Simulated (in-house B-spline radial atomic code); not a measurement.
Whole-atom quantities along the 77-electron series, configuration [Xe] 4f14 5d9. Breit and QED terms are first order and not part of the total energy; the density at the nucleus is averaged over the nuclear charge. Computed with an all-electron radial atomic-structure program (B-spline basis): Dirac-Hartree-Fock, average of the configuration, finite nuclei.

```json
{"ion": "Pt+", "Z": "78", "E/Z² (Eh)": "-3.03", "Σ<r²> (bohr²)": "48.115", "n(0)/Z³ (bohr⁻³)": "3.7843", "Lamb diamagnetic shielding (ppm)": "10543.2", "repulsion over attraction": "0.14722", "Breit energy (eV)": "551.69", "self-energy (eV)": "467.64", "vacuum polarisation (eV)": "-89.298", "Dirac less non-relativistic energy (Eh)": "-1103.75"}
{"ion": "Au2+", "Z": "79", "E/Z² (Eh)": "?", "Σ<r²> (bohr²)": "?", "n(0)/Z³ (bohr⁻³)": "?", "Lamb diamagnetic shielding (ppm)": "?", "repulsion over attraction": "?", "Breit energy (eV)": "?", "self-energy (eV)": "?", "vacuum polarisation (eV)": "?", "Dirac less non-relativistic energy (Eh)": "?"}
{"ion": "Hg3+", "Z": "80", "E/Z² (Eh)": "-3.0698", "Σ<r²> (bohr²)": "37.269", "n(0)/Z³ (bohr⁻³)": "4.109", "Lamb diamagnetic shielding (ppm)": "10975.5", "repulsion over attraction": "0.14504", "Breit energy (eV)": "603.2", "self-energy (eV)": "516.89", "vacuum polarisation (eV)": "-101.63", "Dirac less non-relativistic energy (Eh)": "-1239.77"}
{"ion": "Tl4+", "Z": "81", "E/Z² (Eh)": "-3.0896", "Σ<r²> (bohr²)": "33.771", "n(0)/Z³ (bohr⁻³)": "4.2874", "Lamb diamagnetic shielding (ppm)": "11194.6", "repulsion over attraction": "0.14385", "Breit energy (eV)": "630.3", "self-energy (eV)": "543.17", "vacuum polarisation (eV)": "-108.38", "Dirac less non-relativistic energy (Eh)": "-1312.85"}
{"ion": "Pb5+", "Z": "82", "E/Z² (Eh)": "-3.1094", "Σ<r²> (bohr²)": "30.93", "n(0)/Z³ (bohr⁻³)": "4.471", "Lamb diamagnetic shielding (ppm)": "11415.8", "repulsion over attraction": "0.14262", "Breit energy (eV)": "658.31", "self-energy (eV)": "570.61", "vacuum polarisation (eV)": "-115.55", "Dirac less non-relativistic energy (Eh)": "-1389.46"}
{"ion": "Bi6+", "Z": "83", "E/Z² (Eh)": "-3.1292", "Σ<r²> (bohr²)": "28.55", "n(0)/Z³ (bohr⁻³)": "4.6668", "Lamb diamagnetic shielding (ppm)": "11639.4", "repulsion over attraction": "0.14136", "Breit energy (eV)": "687.26", "self-energy (eV)": "599.27", "vacuum polarisation (eV)": "-123.17", "Dirac less non-relativistic energy (Eh)": "-1469.79"}
{"ion": "Po7+", "Z": "84", "E/Z² (Eh)": "-3.149", "Σ<r²> (bohr²)": "26.511", "n(0)/Z³ (bohr⁻³)": "4.8648", "Lamb diamagnetic shielding (ppm)": "11865.6", "repulsion over attraction": "0.14007", "Breit energy (eV)": "717.18", "self-energy (eV)": "629.18", "vacuum polarisation (eV)": "-131.26", "Dirac less non-relativistic energy (Eh)": "-1553.94"}
{"ion": "At8+", "Z": "85", "E/Z² (Eh)": "-3.1687", "Σ<r²> (bohr²)": "24.737", "n(0)/Z³ (bohr⁻³)": "5.1015", "Lamb diamagnetic shielding (ppm)": "12094.6", "repulsion over attraction": "0.13876", "Breit energy (eV)": "748.1", "self-energy (eV)": "660.41", "vacuum polarisation (eV)": "-139.9", "Dirac less non-relativistic energy (Eh)": "-1642.24"}
{"ion": "Rn9+", "Z": "86", "E/Z² (Eh)": "-3.1884", "Σ<r²> (bohr²)": "23.173", "n(0)/Z³ (bohr⁻³)": "5.2728", "Lamb diamagnetic shielding (ppm)": "12326", "repulsion over attraction": "0.13744", "Breit energy (eV)": "780.01", "self-energy (eV)": "692.99", "vacuum polarisation (eV)": "-148.93", "Dirac less non-relativistic energy (Eh)": "-1734.3"}
{"ion": "Fr10+", "Z": "87", "E/Z² (Eh)": "?", "Σ<r²> (bohr²)": "?", "n(0)/Z³ (bohr⁻³)": "?", "Lamb diamagnetic shielding (ppm)": "?", "repulsion over attraction": "?", "Breit energy (eV)": "?", "self-energy (eV)": "?", "vacuum polarisation (eV)": "?", "Dirac less non-relativistic energy (Eh)": "?"}
{"ion": "Ra11+", "Z": "88", "E/Z² (Eh)": "?", "Σ<r²> (bohr²)": "?", "n(0)/Z³ (bohr⁻³)": "?", "Lamb diamagnetic shielding (ppm)": "?", "repulsion over attraction": "?", "Breit energy (eV)": "?", "self-energy (eV)": "?", "vacuum polarisation (eV)": "?", "Dirac less non-relativistic energy (Eh)": "?"}
{"ion": "Ac12+", "Z": "89", "E/Z² (Eh)": "-3.2476", "Σ<r²> (bohr²)": "19.405", "n(0)/Z³ (bohr⁻³)": "6.084", "Lamb diamagnetic shielding (ppm)": "13040.5", "repulsion over attraction": "0.13337", "Breit energy (eV)": "882.24", "self-energy (eV)": "799.72", "vacuum polarisation (eV)": "-180.11", "Dirac less non-relativistic energy (Eh)": "-2038.54"}
{"ion": "Th13+", "Z": "90", "E/Z² (Eh)": "-3.2673", "Σ<r²> (bohr²)": "18.381", "n(0)/Z³ (bohr⁻³)": "6.3165", "Lamb diamagnetic shielding (ppm)": "13284.9", "repulsion over attraction": "0.13201", "Breit energy (eV)": "918.5", "self-energy (eV)": "838.51", "vacuum polarisation (eV)": "-191.68", "Dirac less non-relativistic energy (Eh)": "-2149.13"}
{"ion": "Pa14+", "Z": "91", "E/Z² (Eh)": "-3.2872", "Σ<r²> (bohr²)": "17.445", "n(0)/Z³ (bohr⁻³)": "6.6861", "Lamb diamagnetic shielding (ppm)": "13534.1", "repulsion over attraction": "0.13062", "Breit energy (eV)": "956.02", "self-energy (eV)": "879.09", "vacuum polarisation (eV)": "-204.32", "Dirac less non-relativistic energy (Eh)": "-2265.59"}
```

Problem. Fill in the row of Au2+.

Solution. E/Z² (Eh): -3.0499; Σ<r²> (bohr²): 41.787; n(0)/Z³ (bohr⁻³): 3.9448; Lamb diamagnetic shielding (ppm): 10758.5; repulsion over attraction: 0.14617; Breit energy (eV): 577.01; self-energy (eV): 491.73; vacuum polarisation (eV): -95.282; Dirac less non-relativistic energy (Eh): -1170.13.

Problem. Fill in the row of Fr10+.

Solution. E/Z² (Eh): -3.2081; Σ<r²> (bohr²): 21.782; n(0)/Z³ (bohr⁻³): 5.5216; Lamb diamagnetic shielding (ppm): 12560.8; repulsion over attraction: 0.13609; Breit energy (eV): 812.99; self-energy (eV): 727.02; vacuum polarisation (eV): -158.67; Dirac less non-relativistic energy (Eh): -1831.07.

Problem. Fill in the row of Ra11+.

Solution. E/Z² (Eh): -3.2279; Σ<r²> (bohr²): 20.533; n(0)/Z³ (bohr⁻³): 5.774; Lamb diamagnetic shielding (ppm): 12798.8; repulsion over attraction: 0.13474; Breit energy (eV): 847.05; self-energy (eV): 762.57; vacuum polarisation (eV): -169.01; Dirac less non-relativistic energy (Eh): -1932.31.

Problem. With what power of Z does the column «self-energy (eV)» change over this range?

Solution. A fit of the logarithm of its size against log Z from Z = 78 to 91 has slope 4.09. One-loop self-energy scales as Z⁴F(Zα), where F varies slowly.

Cost: 28 timed runs behind this needed 0.07 to 2.8 s of wall time each (median 0.72 s), on one thread (processor not recorded).
